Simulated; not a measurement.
Species: the lutetium ion Lu11+. Configuration: [Kr] 4d10 4f12 5s2. Calculated with a radial shooting solver on a logarithmic mesh with Libxc functionals: scalar-relativistic Kohn-Sham, LDA (Slater exchange, Perdew-Wang correlation), spin-polarised, spherical densities, point nucleus; open shells are filled with parallel spins first (spin-orbit coupling, left out, can overturn this in heavy ions).

Local quantities along the radius. ELF = 1/(1 + alpha^2) is the electron localisation function; alpha = (tau - tau_W)/tau_unif compares the Pauli kinetic energy density with that of the uniform gas (summed over spins); s = |grad rho|/(2 (3 pi^2)^(1/3) rho^(4/3)) is the reduced gradient. tau is taken from the large components.

| r (bohr) | ELF | alpha | s |
|---|---|---|---|
| 0.0009274 | 0.999 | 0.02313 | 0.9118 |
| 0.001217 | 0.999 | 0.02414 | 0.7943 |
| 0.001598 | 0.999 | 0.02588 | 0.7071 |
| 0.002081 | 0.999 | 0.02856 | 0.6461 |
| 0.002731 | 0.999 | 0.03291 | 0.6037 |
| 0.003585 | 0.998 | 0.03987 | 0.5796 |
| 0.004705 | 0.997 | 0.05140 | 0.5726 |
| 0.006176 | 0.995 | 0.07161 | 0.5823 |
| 0.008106 | 0.988 | 0.1097 | 0.6096 |
| 0.01064 | 0.966 | 0.1880 | 0.6537 |
| 0.01397 | 0.885 | 0.3610 | 0.7053 |
| 0.01819 | 0.659 | 0.7187 | 0.7249 |
| 0.02387 | 0.385 | 1.265 | 0.6251 |
| 0.03133 | 0.348 | 1.369 | 0.3996 |
| 0.04113 | 0.555 | 0.8960 | 0.2804 |
| 0.05398 | 0.732 | 0.6048 | 0.3372 |
| 0.07085 | 0.679 | 0.6877 | 0.4548 |
| 0.093 | 0.407 | 1.207 | 0.4566 |
| 0.1221 | 0.398 | 1.229 | 0.2477 |
| 0.159 | 0.669 | 0.7037 | 0.2555 |
| 0.2086 | 0.685 | 0.6786 | 0.4554 |
| 0.2739 | 0.307 | 1.503 | 0.4982 |
| 0.3595 | 0.414 | 1.190 | 0.1687 |
| 0.4718 | 0.706 | 0.6451 | 0.2826 |
| 0.6193 | 0.633 | 0.7620 | 0.5182 |
| 0.8129 | 0.377 | 1.285 | 0.7624 |
| 1.067 | 0.230 | 1.829 | 1.084 |
| 1.389 | 0.133 | 2.557 | 1.989 |
| 1.824 | 0.022 | 6.637 | 5.148 |
| 2.394 | 0.001 | 44.66 | 19.01 |
| 3.142 | 0.000 | 938.5 | 111.1 |

On this mesh the ELF has minima near r = 0.027, 0.11, 0.31 bohr, which separate the shells, and maxima near 0.062 (0.74), 0.18 (0.73), 0.47 (0.71).

Self-consistent cycle (total energy in hartree, residual of the potential): 1: -14422.41421, 4e+01; 2: -14489.88891, 2e+01; 3: -14514.91753, 3e+00; 4: -14516.62413, 1e+00; 5: -14516.58401, 2e-01; 6: -14516.58976, 6e-02; 7: -14516.59053, 3e-03; 8: -14516.59055, 1e-03; 9: -14516.59056, 2e-04; 10: -14516.59056, 8e-05; 11: -14516.59056, 9e-06; 12: -14516.59056, 4e-07; 13: -14516.59056, 6e-08; 14: -14516.59056, 3e-09.

Run time: the run behind this took 0.25 s of wall time on one thread of Arm Neoverse V2. The host was shared with other jobs.
